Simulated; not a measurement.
`C[O][Zn][NH2]` → C• + 5 H• + N• + O• + Zn (atom)  (atomization)

Isolated molecules relaxed with PBE0-D4/def2-TZVP; ΔE leaves out vibrations. CBS: MP2 limit from def2 TZ/QZ plus the TZ coupled-cluster correction, frozen cores. This one scheme is used for every species, atoms too. Functionals use def2-TZVPP. Open shells (•) are unrestricted, without spin–orbit coupling. Spin–orbit coupling would lower the free atoms: a little for C, O. Scalar relativity is left out up to krypton. Each species was taken in one conformer, which may not be the lowest.

`C[O][Zn][NH2]`:

Cartesian coordinates in Å:
```
C -1.118 0.921 -1.295
O -1.140 0.367 -0.011
Zn 0.214 -0.422 0.809
N 1.431 -1.264 1.849
H -0.394 1.743 -1.393
H -2.109 1.334 -1.518
H -0.889 0.183 -2.076
H 2.230 -0.713 2.132
H 1.776 -2.149 1.501
```

Task: What is ΔE at CCSD(T)/CBS? (An estimate is asked.)

Result: The calculation gave: +2933.5 kJ/mol.

Task: What do these levels give: BLYP-D4, r2SCAN-D4, PBE0-D4, BHLYP-D4, B2PLYP, HF/def2-QZVPP? (Best estimate.)

Result: The calculation gave: BLYP-D4 2924.7, r2SCAN-D4 2933.3, PBE0-D4 2915.6, BHLYP-D4 2802.8, B2PLYP 2895.5, HF/def2-QZVPP 1983.1 kJ/mol.

Largest T1 diagnostic among the species: 0.017.

The D4 term adds +19.1 kJ/mol with B3LYP and +10.0 kJ/mol with PBE0; it sums over pairs of atoms, weighted by their polarisabilities, and B3LYP, whose exchange is more repulsive, gets the larger term. From r2SCAN to r2SCAN0 (25 % exact exchange), in def2-TZVPP and without D4, ΔE moves by −66.8 kJ/mol: exact exchange takes away binding that semilocal exchange gives to molecules.

B3LYP here is the variant with VWN-RPA as its local correlation; programs differ in this.

For atomizations the MP2-based limit and the directly extrapolated one differ by several kJ/mol either way, and by 10 to 25 for some Ge, Se and Sn compounds, so smaller differences from it don't rank the levels.

Wall-clock times of runs on species here (9 atoms): BLYP-D4/def2-TZVPP single point, 0.65 s; BHLYP-D4/def2-TZVPP single point, 0.9 s; PBE0-D4/def2-TZVPP single point, 0.9 s; r2SCAN-D4/def2-TZVPP single point, 1.2 s; PBE0-D4/def2-TZVP relaxation, 14 s; PBE0-D4/def2-TZVP vibrational analysis, 45 s. They ran on 4 threads of AMD EPYC 9R45. The hosts were shared with other jobs. The program was a development build.
